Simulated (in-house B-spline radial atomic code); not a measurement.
**PBE0 excitations of Ac II (Ac+)**

Method: PBE0. Computed with an all-electron radial atomic-structure program (B-spline basis): linear response of the closed shell [Rn] 7s2 with the functional's adiabatic kernel; scalar-relativistic (spin-free one-electron X2C), finite nucleus, no spin-orbit coupling, no double excitations, S, P, D and F terms only; shells from n = 5 respond.

Spin-orbit coupling is strong here, so these LS terms don't match observed levels.

The program warns: unstable towards triplet excitations of multipole 2.

Command:
```bash
python run_td.py task.json out
```
Settings (radii: box in bohr, nucleus in fm):
```
Z                        89
electrons                88
configuration            [Rn] 7s2
hamiltonian              x2c
method                   pbe0
box_radius               41.61
rms_radius               5.66974
intervals                73
```

Cost of the run: 2.8 s on 1 thread of Arm Neoverse N1, on a shared host.

The lowest states, in the order of their Tamm-Dancoff energies; the method's threshold (minus the highest occupied level) is 9.796 eV. Labels give the largest channel, * marks a mixed state, and oscillator strengths are full-response dipole values. Measured ¹D terms are left out, since they can mix with doubly excited terms. Semilocal kernels can invert the small singlet-triplet splittings of Rydberg terms. Energies in eV:

```json
{"state": "7s → 6d 3D", "full response": "?", "Tamm-Dancoff": "?", "oscillator strength": "-", "measured (J-weighted term)": "?"}
{"state": "7s → 6d 1D", "full response": "1.147", "Tamm-Dancoff": "1.190", "oscillator strength": "-", "measured (J-weighted term)": "-"}
{"state": "7s → 5f 3F", "full response": "2.907", "Tamm-Dancoff": "2.936", "oscillator strength": "-", "measured (J-weighted term)": "-"}
{"state": "7s → 7p 3P", "full response": "2.878", "Tamm-Dancoff": "2.967", "oscillator strength": "-", "measured (J-weighted term)": "3.027"}
{"state": "7s → 5f 1F", "full response": "3.142", "Tamm-Dancoff": "3.146", "oscillator strength": "-", "measured (J-weighted term)": "3.705"}
{"state": "7s → 7p 1P", "full response": "4.123", "Tamm-Dancoff": "4.264", "oscillator strength": "2.29", "measured (J-weighted term)": "-"}
{"state": "7s → 8s 3S", "full response": "6.206", "Tamm-Dancoff": "6.211", "oscillator strength": "-", "measured (J-weighted term)": "-"}
{"state": "7s → 8s 1S", "full response": "6.454", "Tamm-Dancoff": "6.469", "oscillator strength": "-", "measured (J-weighted term)": "-"}
{"state": "7s → 7d 1D", "full response": "6.881", "Tamm-Dancoff": "6.887", "oscillator strength": "-", "measured (J-weighted term)": "-"}
{"state": "7s → 7d 3D", "full response": "6.904", "Tamm-Dancoff": "6.909", "oscillator strength": "-", "measured (J-weighted term)": "-"}
{"state": "7s → 8p 3P", "full response": "7.297", "Tamm-Dancoff": "7.303", "oscillator strength": "-", "measured (J-weighted term)": "-"}
{"state": "7s → 8p 1P", "full response": "?", "Tamm-Dancoff": "?", "oscillator strength": "?", "measured (J-weighted term)": "-"}
{"state": "7s → 6f 1F", "full response": "7.827", "Tamm-Dancoff": "7.833", "oscillator strength": "-", "measured (J-weighted term)": "-"}
{"state": "7s → 6f 3F", "full response": "7.826", "Tamm-Dancoff": "7.833", "oscillator strength": "-", "measured (J-weighted term)": "-"}
{"state": "7s → 9s 3S", "full response": "8.133", "Tamm-Dancoff": "8.134", "oscillator strength": "-", "measured (J-weighted term)": "-"}
```

Q: Where does 7s → 6d 3D lie?

A: Its full-response frequency is imaginary, a sign that the ground state is unstable towards it, 0.437 eV in Tamm-Dancoff; measured 0.765 eV.

Q: Where does 7s → 8p 1P lie?

A: At 7.413 eV in full response, 7.434 eV in Tamm-Dancoff, oscillator strength 0.0307.

Q: How large is the singlet-triplet splitting of 7s → 6d (D terms) in Tamm-Dancoff?

A: 0.752 eV, from the unrounded values.
